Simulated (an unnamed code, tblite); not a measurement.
Bond stretch in hexachlorodisiloxane, SMILES Cl[Si](Cl)(Cl)O[Si](Cl)(Cl)Cl (Cl6OSi2). The Si1–Cl9 bond (Si1 also carries Cl, Cl, O; Cl9 carries nothing else) is stretched with both fragments frozen at the PBE0/def2-TZVP optimised geometry.

Computed with: GFN2-xTB, 300 K electronic temperature (tblite); UHF/cc-pVDZ (unnamed code); UCCSD(T) = CCSD(T) on UHF/cc-pVDZ, frozen core (unnamed code).

Energies relative to the lowest point of each curve near equilibrium, in mEh:

```tsv
R / Å	GFN2-xTB	UHF
1.67	80.2	100.8
1.77	28.2	45.7
1.89	4.3	11.9
1.96	0.3	3.1
2.10	2.5	0.7
2.14	4.6	2.7
2.47	31.2	39.4
2.67	50.2	67.9
3.31	103.4	119.6
3.75	125.5	126.0
4.29	138.4	127.9
4.93	143.3	127.9
```

**Question.** Estimate the UCCSD(T) values at these points.

**Answer.** 1.67: 103.4; 1.77: 47.7; 1.89: 13.0; 1.96: 3.6; 2.10: 0.0; 2.14: 1.5; 2.47: 34.2; 2.67: 59.4; 3.31: 130.0; 3.75: 153.2; 4.29: 160.0; 4.93: 161.3 (mEh).

The unrestricted determinant behind UHF, UCCSD(T) is spin-contaminated at 2.98 to 5.88 Å (<S²> up to 1.0, against 0.00 for a pure singlet).
